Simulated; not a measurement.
Reactions of CH₅FNPS (`FC(S)NP`).

Program: an electronic-structure code. Geometries: PBE0-D4/def2-TZVP. ΔE: electronic, gas phase. CCSD(T)/CBS is the MP2 limit (def2-TZVPP, def2-QZVPP) plus CCSD(T) − MP2 in def2-TZVPP, frozen cores. This one scheme is used for every species, atoms too. For atomizations the MP2-based limit and the directly extrapolated one differ by several kJ/mol either way, and by 10 to 25 for some Ge, Se and Sn compounds, so smaller differences from it don't rank the levels. DFT in def2-TZVPP. Open shells (•) are unrestricted, without spin–orbit coupling. Spin–orbit coupling would lower the free atoms: a little for C, F, S. One conformer a species, not always the lowest.

```csv
reaction,ωB97X-V (kJ/mol),PBE-D4 (kJ/mol),CCSD/CBS(def2) (kJ/mol),CCSD(T)/CBS(def2) (kJ/mol)
`FC(S)NP` + `N[SiH2]CF` → `FC[SiH2]NP` + `NC(F)S`,5,4,4,5
`FC(S)NP` + `BN([SiH3])CC` → `CCN([SiH3])P` + `BNC(F)S`,6,5,6,5
`FC(S)NP` + `OCS` → `OCSP` + `NC(F)S`,-28,-45,-29,-32
`FC(S)NP` → C• + F• + 5 H• + N• + P• + S•,3307,3368,3194,3258
`FC(S)NP` + `O[SiH2]S` → `O[SiH](P)S` + `NC(F)S`,-33,-49,-35,-37
`FC(S)NP` + `CC[SiH3]` → `CC[SiH2]P` + `NC(F)S`,-32,-46,-35,-37
`FC(S)NP` + `B[SiH2]OC` → `CO[SiH2]P` + `BNC(F)S`,-193,-205,-196,-200
`FC(S)NP` + `B[SiH2]F` → `F[SiH2]P` + `BNC(F)S`,-190,-202,-193,-197
`FC(S)NP` + PH₃ → `PP` + `NC(F)S`,-10,-25,-13,-15
`FC(S)NP` + `B[SiH](O)[SiH3]` → `O[SiH]([SiH3])P` + `BNC(F)S`,-193,-200,-196,-200
```

Largest T1 diagnostic: 0.014, for `PP`.

Wall times of runs on species here (4 to 15 atoms): PBE-D4/def2-TZVPP single point (21 runs), 0.7 to 12 s each on 2 to 4 threads, plus one NVIDIA H100 GPU for one of the runs; PBE0-D4/def2-TZVP vibrational analysis (17 runs), 8.5 s to 7.2 min each on 2 to 4 threads. They ran on various AMD EPYC, Arm Neoverse and Intel Xeon processors (where recorded). Some hosts and some GPUs were shared, and the program was a development build.
